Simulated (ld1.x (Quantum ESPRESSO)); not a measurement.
## Plane-wave convergence, TM potential for At (Z = 85)

ld1.x (Quantum ESPRESSO) 7.5 input, shortened:

```
&input
   title='At', zed=85., rel=1, dft='PBE', iswitch=3,
   config='[Xe] 4f14 5d10 6s2 6p5 6d-2'
 /
 &inputp
   pseudotype=2, tm=.true., lloc=0,
   nlcc=.true.
 /
3
6P  2  1   5.00   0.00  2.05  2.05  0.0
6D  3  2  -2.00   3.60  1.95  1.95  0.0
6S  1  0   2.00   0.00  1.40  1.40  0.0
 &test
   configts(1)='6s2 6p5'
 /
```

The pseudo-atom Hamiltonian at the reference potential is diagonalised in spherical Bessel functions j_l(qr) that vanish at 20 bohr, with q² up to the cutoff. All-electron valence levels (Ry): 6p -0.4900, 6s -1.4240.

How do the lowest levels (Ry) of each channel move with the cutoff, and are there ghosts?

```json
{"cutoff (Ry)": "8", "p #1": "-0.4638", "p #2": "0.0267", "d #1": "0.0605", "d #2": "0.1388", "s #1": "-1.2027", "f #1": "0.1138", "f #2": "0.2366", "Σ f·Δε (mRy)": "573.7"}
{"cutoff (Ry)": "15", "p #1": "-0.4884", "p #2": "0.0254", "d #1": "0.0600", "d #2": "0.1367", "s #1": "-1.2439", "f #1": "0.1138", "f #2": "0.2365", "Σ f·Δε (mRy)": "367.8"}
{"cutoff (Ry)": "30", "p #1": "-0.4898", "p #2": "0.0253", "d #1": "0.0563", "d #2": "0.1249", "s #1": "-1.3661", "f #1": "0.1138", "f #2": "0.2365", "Σ f·Δε (mRy)": "117.0"}
{"cutoff (Ry)": "45", "p #1": "-0.4899", "p #2": "0.0253", "d #1": "0.0555", "d #2": "0.1228", "s #1": "-1.4150", "f #1": "0.1138", "f #2": "0.2365", "Σ f·Δε (mRy)": "18.1"}
{"cutoff (Ry)": "70", "p #1": "-0.4900", "p #2": "0.0253", "d #1": "0.0555", "d #2": "0.1227", "s #1": "-1.4197", "f #1": "0.1138", "f #2": "0.2365", "Σ f·Δε (mRy)": "8.4"}
{"cutoff (Ry)": "100", "p #1": "-0.4900", "p #2": "0.0253", "d #1": "0.0555", "d #2": "0.1227", "s #1": "-1.4210", "f #1": "0.1138", "f #2": "0.2365", "Σ f·Δε (mRy)": "5.9"}
{"cutoff (Ry)": "160", "p #1": "-0.4900", "p #2": "0.0253", "d #1": "0.0555", "d #2": "0.1227", "s #1": "-1.4231", "f #1": "0.1138", "f #2": "0.2365", "Σ f·Δε (mRy)": "1.6"}
{"cutoff (Ry)": "230", "p #1": "-0.4900", "p #2": "0.0253", "d #1": "0.0555", "d #2": "0.1227", "s #1": "-1.4238", "f #1": "0.1138", "f #2": "0.2365", "Σ f·Δε (mRy)": "0.3"}
{"cutoff (Ry)": "400", "p #1": "-0.4900", "p #2": "0.0253", "d #1": "0.0555", "d #2": "0.1227", "s #1": "-1.4239", "f #1": "0.1138", "f #2": "0.2365", "Σ f·Δε (mRy)": "0.0"}
```

Result: no extra level below or beside the all-electron valence levels (p, d, s, f tested); 10 mRy is reached at 70 Ry and 1 mRy at 180 Ry.

Run time: the run behind this took 1.3 s (wall time) on one thread (processor not recorded).
